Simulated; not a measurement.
These are the eigenvalues of the occupied orbitals of an atom or ion with whole-number occupations (Ry). Calculated with a radial shooting solver on a logarithmic mesh with Libxc functionals: scalar-relativistic Kohn-Sham, PBE, spin-polarised, spherical densities, finite nucleus; Fermi nuclear charge, rms radius of each element as measured or else 0.836 A^(1/3) + 0.57 fm.

1s up: -9706.554
1s down: -9706.554
2s up: -1853.132
2s down: -1853.130
2p up: -1510.158
2p down: -1510.156
3s up: -476.1109
3s down: -476.0671
3p up: -382.0518
3p down: -382.0055
3d up: -306.8074
3d down: -306.7710
4s up: -125.2929
4s down: -125.2648
4p up: -94.62028
4p down: -94.59702
4d up: -65.98794
4d down: -65.96197
4f up: -36.49086
4f down: -36.44902
5s up: -28.79284
5s down: -28.65728
5p up: -19.08781
5p down: -18.91187
5d up: -9.47893
5d down: -9.26842
6s up: -4.54803
6s down: -4.34865
6p up: -2.28574
6p down: -2.13383
5f up: -0.82326
7s up: -0.70913
5f down: -0.61549

Which element is it, and in what charge state? The configuration may be excited. Open shells, if any, are filled with parallel spins first.

Answer. Z = 97, berkelium, charge +1: Bk+ in [Rn] 5f9 7s1. The list shows which subshells hold electrons but not how many an open one holds; the 1s level, -4853.3 hartree, gives Z - s = 98.5 by -(Z - s)^2/2, which with screening and relativity narrows Z to a few neighbours, and the depths of the outer levels then fix element, charge and occupations together.

The calculation behind this took 0.39 s on one thread (processor not recorded).
